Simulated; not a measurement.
Sg IV, configuration [Rn] 5f14 6d3 (the NIST ground configuration).

Method: scalar-relativistic Kohn-Sham, B86b exchange with PBE correlation, spin-unpolarised, spherical densities, finite nucleus; Fermi nuclear charge, rms radius 5.97 fm (estimated from 0.836 A^(1/3) + 0.57 fm); computed with a radial shooting solver on a logarithmic mesh with Libxc functionals.

Energy parts (eV):
part                       energy
total                 -1100830.46
kinetic                1394612.02
electron-nucleus      -2875098.04
Hartree                 396406.71
exchange-correlation    -16751.15

Orbitals (lengths in bohr, moments of r in powers of bohr; r(max) is where P^2 peaks; r(90%) holds 90 % of the orbital's charge):
orbital  occ.  eigenvalue (eV)       <r^4>    r(max)  r(90%)      <r^2>
1s          2        -165740.5   8.797e-08  0.006076  0.0205  0.0001702
2s          2        -32875.04  0.00001112   0.03813  0.0718   0.002492
2p          6        -25631.57  0.00001216   0.03432  0.0734   0.002455
3s          2        -8686.961   0.0003926    0.1094   0.174    0.01609
3p          6        -6736.381   0.0005379    0.1161   0.189    0.01853
3d         10        -5408.013   0.0004270   0.09577   0.179    0.01569
4s          2        -2416.629    0.007437    0.2424   0.362    0.07226
4p          6        -1783.699     0.01138    0.2667   0.403    0.08870
4d         10        -1277.425     0.01387    0.2692   0.425    0.09567
4f         14        -785.9204     0.01322    0.2283   0.421    0.08818
5s          2        -606.8737      0.1138    0.4875   0.712     0.2862
5p          6        -400.1557      0.2005    0.5516   0.821     0.3767
5d         10        -221.3622      0.3655    0.6103   0.957     0.4962
6s          2        -118.4997       2.397    0.9976    1.53      1.299
6p          6         -68.0006       6.254     1.216    1.95      2.063
5f         14         -57.7289       1.406    0.7029    1.33     0.8752
6d          3         -29.1277       31.70     1.656    2.94      4.457

The highest occupied level is 6d at -29.128 eV. For comparison, the ionisation energy in NIST's Atomic Spectra Database is 35.5 eV (semi-empirical). In exact Kohn-Sham theory the highest level is minus the ionisation energy, but local and semilocal functionals leave it too shallow, through self-interaction and a potential that decays too fast; potentials with the right tail come closer. The density falls to 0.001 e/bohr^3 at r = 3.64 bohr. Summed over all electrons, <r^2> = 51.58 bohr^2, which gives a Langevin (diamagnetic) susceptibility term of -40.9 x 10^-6 cm^3/mol. The electron density at the nucleus is 2.342e+07 e/bohr^3 (large components only).

Beside tabulated values, note that spin-unpolarised runs miss the spin-polarisation part of the exchange energy of open shells, and scalar-relativistic runs lack spin-orbit coupling.

Timing: the calculation behind this took 0.24 s of wall time on one thread (processor not recorded).
